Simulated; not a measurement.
Input (B3LYP-D3(BJ)/def2-TZVP):

Input:
```yaml
crystal:
  periodic: [false, false, false]
  atoms:
    - {symbol: Ga, position_ang: [0.01077906, -0.01965860, -0.01614511]}
    - {symbol: H, position_ang: [0.66304940, -0.46387872, 1.33651928]}
    - {symbol: H, position_ang: [-0.34013094, 1.52110552, -0.23215081]}
    - {symbol: H, position_ang: [-0.33871858, -1.08126127, -1.11522364]}
basis:
  gaussian:
    orbitals: def2-TZVP
hamiltonian:
  xc: b3lyp
  dispersion: d3bj
magnetization: {spin_polarized: true, initial_magnetization: 2}
relax: {f_tol: 0.002, max_steps: 150}
```

End of the output:

```
the calculation of the forces begins
reference -52424.83797530 eV, -1926.5772607608 hartree; 18, 16 occupied and 48, 50 virtual orbitals, 535 factors
relax step  16: F+E_penalty+E_count = -52424.91014320 eV  Δ(F+E_penalty+E_count) = -1.526e-5 eV  max|allowed force component| = 6.025e-4 eV/Å  Δτ_max = 0.0016 Å  (22 SCF iters, accepted)
integrals: 0.01 GiB planned
535 factors; their error is unknown
mean field: 0.20 GiB planned
mean field -52424.83777643 eV, -1926.5772534524 hartree, gradient 4.3e-5 eV, S^2 2.004097; 1 other end points of the search recorded, 0 dependent functions left out
the calculation of the forces begins
reference -52424.83797530 eV, -1926.5772607608 hartree; 18, 16 occupied and 48, 50 virtual orbitals, 535 factors
Total energy: -52424.91034207 eV, -1926.5799201905 hartree
Atom 0 at     0.691987    -0.333171    -0.731039 Å, force     0.000093     0.000097     0.000543 eV/Å
Atom 1 at     0.084997     0.426891     1.135752 Å, force     0.000603     0.000244     0.000117 eV/Å
Atom 2 at    -0.140640     1.009054     0.660778 Å, force    -0.000353    -0.000090    -0.000097 eV/Å
Atom 3 at    -0.641366    -1.146467    -1.092491 Å, force    -0.000342    -0.000250    -0.000563 eV/Å
Dipole moment:     0.028296     0.078869     0.083074 e Å
```
